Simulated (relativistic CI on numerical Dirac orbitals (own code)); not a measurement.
One change at a time: Hs48+

Base calculation: Dirac-Coulomb-Breit CI, KLI orbitals optimised for each configuration, QED by a radiative potential, unscaled Slater integrals.

CI space (outside the closed core [Ar] 3d10 4s2): 4p⁶4d¹⁰4f¹⁴, 4p⁶4d¹⁰4f¹³5s, 4p⁶4d¹⁰4f¹²5s², 4p⁶4d¹⁰4f¹³5p, 4p⁶4d¹⁰4f¹²5s5p, 4p⁶4d⁹4f¹⁴5s, 4p⁶4d¹⁰4f¹³5d, 4p⁶4d⁹4f¹³5s², 4p⁶4d¹⁰4f¹²5p², 4p⁶4d¹⁰4f¹²5s5d, 4p⁶4d¹⁰4f¹³5f, 4p⁶4d⁹4f¹³5s5p, 4p⁶4d¹⁰4f¹²5p5d, 4p⁶4d⁹4f¹⁴5p, 4p⁶4d¹⁰4f¹³6s, 4p⁶4d¹⁰4f¹³5g, 4p⁶4d⁸4f¹⁴5s², 4p⁶4d⁹4f¹³5p², 4p⁶4d⁹4f¹³5s5d, 4p⁶4d¹⁰4f¹²5d², 4p⁶4d¹⁰4f¹³6p, 4p⁵4d¹⁰4f¹³5s², 4p⁶4d⁹4f¹⁴5d, 4p⁵4d¹⁰4f¹⁴5s, 4p⁶4d⁸4f¹⁴5s5p, 4p⁶4d¹⁰4f¹³6d, 4p⁶4d⁹4f¹³5p5d, 4p⁵4d¹⁰4f¹³5s5p, 4p⁶4d⁹4f¹⁴5f, 4p⁶4d¹⁰4f¹³6f, 4p⁶4d⁸4f¹⁴5p², 4p⁶4d⁸4f¹⁴5s5d, 4p⁶4d¹⁰4f¹³7s, 4p⁶4d⁹4f¹³5d², 4p⁵4d¹⁰4f¹⁴5p, 4p⁶4d⁹4f¹⁴6s. Levels of other configurations are missing.

Variants: (1) QED terms removed; (2) only the first 3 configurations. Shifts of the energy above 4p⁶4d¹⁰4f¹⁴ ¹S0, in eV, for the lowest level and the first level of each name with at least 55 % of one term (blank where a level changes its place among those of its configuration and J or its character, or is not in the variant):

```csv
Level,Base,Δ(1),Δ(2)
4p⁶4d¹⁰4f¹⁴ ¹S0,0.000,0.000,0.000
4p⁶4d¹⁰4f¹³5s ³F°4,360.875,-2.242,+0.045
4p⁶4d¹⁰4f¹³5s ³F°2,391.552,-2.346,+0.108
4p⁶4d¹⁰4f¹³5p ³D3,465.850,-0.656,
4p⁶4d¹⁰4f¹³5p ³G3,496.665,-0.756,
4p⁶4d¹⁰4f¹³5p ³G5,687.633,-0.629,
4p⁶4d¹⁰4f¹³5p ³F4,691.979,-0.627,
4p⁶4d¹⁰4f¹³5p ³D1,716.181,-0.736,
4p⁶4d¹⁰4f¹²5s² ³H6,733.491,-4.594,+1.229
4p⁶4d¹⁰4f¹²5s² ³F4,735.418,-4.592,+1.450
4p⁶4d¹⁰4f¹²5s² ³P0,755.716,-4.596,+2.216
4p⁶4d¹⁰4f¹²5s² ³H5,763.272,-4.694,+1.219
4p⁶4d¹⁰4f¹²5s² ³F3,766.487,-4.693,+1.419
4p⁶4d¹⁰4f¹²5s² ³P2,773.293,-4.694,+1.642
4p⁶4d¹⁰4f¹²5s² ¹I6,774.855,-4.692,+1.314
4p⁶4d¹⁰4f¹²5s² ³P1,777.920,-4.693,+1.791
4p⁶4d¹⁰4f¹²5s² ³H4,795.271,-4.794,+1.301
4p⁶4d¹⁰4f¹²5s² ¹S0,817.945,-4.790,+2.331
4p⁶4d¹⁰4f¹³5d ³P°2,842.923,-0.152,
4p⁶4d¹⁰4f¹²5s5p ³P°0,849.268,-2.966,
4p⁶4d⁹4f¹⁴5s ³D3,854.055,-2.123,
4p⁶4d⁹4f¹⁴5s ¹D2,856.113,-2.119,
```

At this charge energies of transitions that change n are usually good to better than 1 %, and those within a shell (Δn = 0) to a few per cent.

Ionisation energy from the two ground configurations alone: base 2635.64 eV.

LS names give the leading component of a level, which can be under half, so a name can repeat, a term be missing and a line seem to break the LS rules.

Time and hardware: 3 timed runs behind this took 0.26 to 6.5 s of wall time each, on one thread (processor not recorded).
